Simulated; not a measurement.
Species: Tc4+. Configuration: [Ar] 3d10 4s1.75 4p6 4d3 5d0.25 (fractional occupations, a model configuration). Calculated with a radial shooting solver on a logarithmic mesh with Libxc functionals: scalar-relativistic Kohn-Sham, r2SCAN, spin-unpolarised, spherical densities, finite nucleus; meta-GGA in the generalised Kohn-Sham scheme; Fermi nuclear charge, rms radius 4.4112 fm.

Normalised radial functions P(r) = r R(r), r in bohr:

r              3s
0.003256   0.2452
0.004343   0.3064
0.005839   0.3779
0.007788   0.4518
0.01047    0.5225
0.01397    0.5699
0.01878    0.5701
0.02504    0.4895
0.03367    0.2885
0.04491   -0.0369
0.06038   -0.4650
0.08053   -0.8441
0.1083    -0.9703
0.1444    -0.6241
0.1942     0.2259
0.259      1.1895
0.3482     1.7408
0.4643     1.5562
0.6243     0.9049
0.8327     0.3415
1.119      0.0744
1.493      0.0088
2.007      0.0004
2.677      0.0000
3.6        0.0000
4.801      0.0000
6.455      0.0000
8.61       0.0000
11.58      0.0000

3s: eigenvalue -578.31 eV, 2 radial nodes at r = 0.0437, 0.181 bohr, <r> = 0.414 bohr, 90 % of the charge inside 0.611 bohr.

Time and hardware: the run behind this needed 0.11 s (wall time) on one thread (processor not recorded).
